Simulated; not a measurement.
`B[SiH](B)O` + `FB1CC1` → `BB1CC1` + `B[SiH](O)F` at 500 K and 1 bar (redistribution).

Gas-phase electronic energies from the program, PBE0-D4/def2-TZVP geometries. CCSD(T)/CBS adds triple-zeta CCSD(T) − MP2 to the extrapolated MP2 energy (def2 sets, frozen cores). Each species was taken in one conformer, which may not be the lowest.

| species | CCSD(T)/CBS energy (Eh) | H − E (kJ/mol) | S (J/(mol·K)) |
| --- | --- | --- | --- |
| `B[SiH](B)O` | -417.41590 | 212.7 | 407.5 |
| `FB1CC1` | -203.10011 | 184.4 | 317.3 |
| `BB1CC1` | -129.22388 | 237.0 | 343.5 |
| `B[SiH](O)F` | -491.32150 | 161.5 | 375.2 |

H − E and S are ideal-gas, rigid-rotor, harmonic terms from PBE0-D4/def2-TZVP, for one conformer and one mirror image of each species. 1 Eh = 2625.50 kJ/mol, R = 8.31446 J/(mol·K).

Problem. By hand: ΔE, ΔH, ΔS and ΔG.

Solution. ΔE = (-129.22388) + (-491.32150) − (-417.41590) − (-203.10011) = -0.02937 Eh = -77.1 kJ/mol. Δ(H − E) = 237.0 + 161.5 − 212.7 − 184.4 = 1.4, so ΔH = -75.7 kJ/mol. ΔS = 343.5 + 375.2 − 407.5 − 317.3 = -6.1 J/(mol·K). ΔG = -75.7 − 500 × (-6.1)/1000 = -72.7 kJ/mol.

Problem. By hand: the equilibrium constant, and the temperature at which ΔG would vanish if ΔH and ΔS stayed fixed.

Solution. log₁₀ K = −ΔG/(RT ln 10) = 7.6. ΔG = 0 at ΔH/ΔS = 12410 K, far beyond where these terms or the molecules hold.

The number of gas molecules stays the same, so ΔS is small and ΔH decides. A doubt of 5 kJ/mol in ΔE shifts log₁₀ K by 0.5 here. Other conformers and mirror images would add mixing entropy, several J/(mol·K) or more a flexible species. These are equilibria of isolated gas molecules and say nothing of rates. Largest T1 diagnostic: 0.014 (customary marks: 0.02 for closed shells, 0.045 for open ones).

Wall times of runs on species here (8 to 10 atoms): PBE0-D4/def2-TZVP relaxation (4 runs), 15 to 77 s each; PBE0-D4/def2-TZVP vibrational analysis (4 runs), 75 s to 3.1 min each. They ran on 2 threads of various AMD EPYC, Arm Neoverse and Intel Xeon processors. The hosts were shared, so the times are rough. The program was a development build.
